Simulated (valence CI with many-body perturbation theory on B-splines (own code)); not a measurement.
Rf II in brief

Level of theory: valence CI with perturbative core correlation (CI+MBPT): three valence electrons over a frozen Dirac-Fock core [Rn] 5f14, a basis of 7 s, 7 p, 8 d, 6 f, 4 g, 1 h functions for each j, with the one-electron correlation potential Σ1, the two-electron term Σ2, the three-electron term Σ3, Breit, model QED; selected CI, second order for the rest (own B-spline code, finite nucleus).

With an open or low-lying d shell, typical errors are a few hundred cm⁻¹, and configurations can be misplaced against each other by 1,000 to 3,000.

Rates and lifetimes use the calculated energies. Strong lines usually hold to 10 to 20 %, long lifetimes can be off by a factor of two.

Task: What is the ground level?

Result: 6d 7s2 2D_3/2, composition 90 % 6d 7s2 2D + 5 % 6d2 7s 2D + 2 % 6d3 2D, g = 0.799.

Task: Name the longest-lived excited levels whose lifetime is computed, and their main decay.

Result: 6d2 7s 4F_3/2 at 1.712 eV lives 4.12 s, mostly by M1 to 6d 7s2 2D_5/2; 6d2 7s 4F_5/2 at 1.960 eV lives 1.71 s, mostly by M1 to 6d2 7s 4F_3/2; 6d2 7s 4F_9/2 at 2.845 eV lives 844 ms, mostly by M1 to 6d2 7s 4F_7/2.

Task: How is the term 2D of the ground level split?

Result: J = 3/2 at 0.0000, J = 5/2 at 0.8188 eV.

Task: Where does the other parity begin?

Result: At 7s2 7p 2P°_1/2, 2.382 eV.

Task: What is the ionisation energy?

Result: 14.512 eV; NIST lists 14.35 ± 0.04 eV (theoretical).

Timing: the run behind this took 3 min (wall time) on one thread of Arm Neoverse N1. The host was shared, so the time is rough.
